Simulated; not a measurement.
Reactions of GaH5OSSi (`[SiH3][O][GaH][SH]`).

Isolated molecules relaxed with PBE0-D4/def2-TZVP; ΔE leaves out vibrations. CCSD(T)/CBS is the MP2 limit (def2-TZVPP, def2-QZVPP) plus CCSD(T) − MP2 in def2-TZVPP, frozen cores. This one scheme is used for every species. DFT in def2-TZVPP. B3LYP here is the variant with VWN-RPA as its local correlation; programs differ in this. def2 core potentials past Kr. For Br, Cd, Ga outer-core shells are correlated without core-valence functions, which leaves a few kJ/mol of doubt a bond. Scalar relativity is left out up to krypton. One conformer a species, not always the lowest.

| reaction | B3LYP-D4 (kcal/mol) | ωB97X-V (kcal/mol) | CCSD(T)/CBS(def2) (kcal/mol) |
| --- | --- | --- | --- |
| `[SiH3][O][GaH][SH]` + `[F][Ga]([F])[Cl]` → `[SH][GaH][Cl]` + `[F][Ga]([F])[O][SiH3]` | 0.3 | 0.1 | -0.2 |
| `[SiH3][O][GaH][SH]` + `[NH2][Cd][OH]` → `[NH2][Cd][O][SiH3]` + `[OH][GaH][SH]` | -0.9 | -2.1 | -1.3 |
| `[SiH3][O][GaH][SH]` + `C[SiH](O)CF` → `F[CH2][GaH][SH]` + `C[SiH](O)O[SiH3]` | -11.0 | -10.2 | -11.1 |
| `[SiH3][O][GaH][SH]` + `NS` → `[NH2][GaH][O][SiH3]` + `SS` | -2.1 | -1.8 | -3.3 |
| `[SiH3][O][GaH][SH]` + `CO[SiH](N)O[SiH3]` → `C[O][Ga]([SH])[O][SiH3]` + `N[SiH2]O[SiH3]` | 18.0 | 17.5 | 17.4 |
| `[SiH3][O][GaH][SH]` + H₂O → `[OH][GaH][SH]` + silanol | 4.8 | 3.9 | 5.1 |
| `[SiH3][O][GaH][SH]` + `NBF` → `[F][GaH][SH]` + `NBO[SiH3]` | 0.7 | 0.2 | 1.4 |
| `[SiH3][O][GaH][SH]` + NH₃ → `[NH2][GaH][O][SiH3]` + H₂S | 12.6 | 11.6 | 11.7 |
| `[SiH3][O][GaH][SH]` + `[F][Ga]([Cl])[Br]` → `[SiH3][O][GaH][Br]` + `[F][Ga]([SH])[Cl]` | -2.4 | -2.5 | -2.5 |
| `[SiH3][O][GaH][SH]` + `BC` → `[CH3][GaH][SH]` + `BO[SiH3]` | -11.8 | -11.2 | -12.1 |

Largest T1 diagnostic: 0.016, for `[NH2][Cd][OH]`.

Wall-clock times of runs on species here (3 to 15 atoms): PBE0-D4/def2-TZVPP single point (29 runs), 0.2 to 4.5 s each on 2 to 4 threads, plus one NVIDIA H100 GPU for 3 of the runs; PBE0-D4/def2-TZVP vibrational analysis (25 runs), 0.8 s to 2.9 min each on 2 to 4 threads, plus one NVIDIA H100 GPU for one of the runs. They ran on various AMD EPYC, Arm Neoverse and Intel Xeon processors (where recorded). Some hosts and some GPUs were shared, so the times are rough. The program was a development build.
